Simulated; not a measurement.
Reactions of H₆N₂Si, SMILES `N[SiH2]N`.

Isolated molecules relaxed with PBE0-D4/def2-TZVP; ΔE leaves out vibrations. CCSD(T)/CBS is the MP2 limit (def2-TZVPP, def2-QZVPP) plus CCSD(T) − MP2 in def2-TZVPP, frozen cores. Small cases extrapolate CCSD(T) itself. DFT in def2-TZVPP. No spin–orbit coupling; open shells (•) take unrestricted orbitals. One conformer a species, not always the lowest.

```json
{"reaction": "`N[SiH2]N` + `[OH]`• → `[NH][SiH2]N`• + H₂O", "B2PLYP (kcal/mol)": "-6.3", "CCSD(T)/CBS(def2) (kcal/mol)": "-6.5"}
{"reaction": "`N[SiH2]N` + `CCC(O)(F)F` → `N[SiH2]C(O)(F)F` + `CCN`", "B2PLYP (kcal/mol)": "34.7", "CCSD(T)/CBS(def2) (kcal/mol)": "35.7"}
{"reaction": "`N[SiH2]N` + `FBOCF` → `N[SiH2]OBF` + `NCF`", "B2PLYP (kcal/mol)": "-18.0", "CCSD(T)/CBS(def2) (kcal/mol)": "-17.6"}
{"reaction": "`N[SiH2]N` + `N[SiH2]S` → `N[SiH2]S[SiH2]N` + NH₃", "B2PLYP (kcal/mol)": "-3.0", "CCSD(T)/CBS(def2) (kcal/mol)": "-4.9"}
```

Largest T1 diagnostic: 0.013, for `[NH][SiH2]N`•.

Extrapolated directly: `N[SiH2]N` + `[OH]`• → `[NH][SiH2]N`• + H₂O.

Wall times of runs on species here: PBE0-D4/def2-TZVP vibrational analysis (9 runs), 0.8 s to 2.9 min each. They ran on 2 threads of various AMD EPYC and Arm Neoverse processors (where recorded). Some shared hosts; development build.
